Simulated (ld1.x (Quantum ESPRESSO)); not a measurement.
# francium (Fr): PAW pseudisation with PBE, scalar-relativistic reference atom.

```json
{"Element": "francium (Fr)", "Generator": "ld1.x (Quantum ESPRESSO) 7.5", "Type": "PAW", "Functional": "PBE", "Relativity": "scalar-relativistic", "Frozen core": "[Xe] 4f14 5d10", "Valence charge": "9", "Reference configuration": "6s2 6p6 6d0 7s0 7p1", "Partial waves": "6s (bound): rcut 2.25, rcutus 2.30 bohr; 7s (bound, empty): rcut 2.25, rcutus 2.30 bohr; 6p (bound): rcut 2.95, rcutus 3.15 bohr; 7p (bound): rcut 2.95, rcutus 3.15 bohr; 6d (bound, empty): rcut 3.30, rcutus 4.00 bohr; 6d channel at 3.2 Ry: rcut 3.30, rcutus 4.00 bohr", "Local potential": "all-electron potential smoothed inside 2.50 bohr (lloc = -1)", "Core correction": "Bessel-smoothed model core inside 2.35 bohr", "Augmentation charge": "BG, radius 2.25 bohr"}
```

All-electron outer shells of the reference configuration (PBE, scalar-relativistic, ld1.x):

```tsv
shell	level (eV)	outermost node (bohr)	outermost maximum (bohr)
5p	-145.03	0.44	0.79
5d	-59.11	0.47	0.90
6s	-29.94	0.88	1.58
6p	-13.64	1.01	1.93
7s	-2.93	2.11	4.41
7p	-1.27	2.77	7.09
6d	-1.01	1.28	3.70
```

Does this generation succeed?

No. ld1.x (Quantum ESPRESSO) 7.5 stopped with "new_paw_hamiltonian: negative rho": the spherical valence density built from the smooth waves and the augmentation charge turned negative at some radius.

Time and hardware: the calculation behind this lasted 0.3 s of wall time on one thread (processor not recorded).
